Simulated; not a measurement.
C2H5ClGe (`C=[C](Cl)[GeH3]`). Charge 0, multiplicity 1.

Cartesian coordinates in Å:
```
C 0.530 1.453 -0.397
C -0.252 0.390 -0.514
Cl -1.479 0.336 -1.743
Ge -0.152 -1.194 0.618
H 1.293 1.479 0.374
H 0.440 2.315 -1.049
H -1.494 -1.381 1.339
H 0.134 -2.420 -0.260
H 0.981 -0.978 1.632
```

(1) List the harmonic frequencies (cm⁻¹, unscaled) at PBE0-D4/def2-TZVP. (Estimate.)

(2) Is this a minimum?

(3) Give the ideal-gas thermochemistry at 298.15 K and 1 bar (rigid rotor, harmonic oscillator; point group Cs, symmetry number 1).

Answers

(1) Computed: 118, 172, 298, 319, 503, 584, 616, 727, 782, 826, 870, 884, 943, 1112, 1411, 1674, 2161, 2172, 2174, 3155, 3245.

(2) Yes, all 21 modes are real.

(3) Zero-point energy 148.0 kJ/mol; H(298) − E = 166.1 kJ/mol; entropy 330.3 J/(mol·K), of which translation 170.2, rotation 113.9, vibration 46.2; G(298) − E = 67.6 kJ/mol.

Wall-clock times of runs on this molecule (9 atoms): PBE0-D4/def2-TZVP relaxation, 17 s; PBE0-D4/def2-TZVP vibrational analysis, 95 s. They ran on 4 threads of Intel Xeon at 2.6 GHz. The hosts were shared with other jobs. The program was a development build.
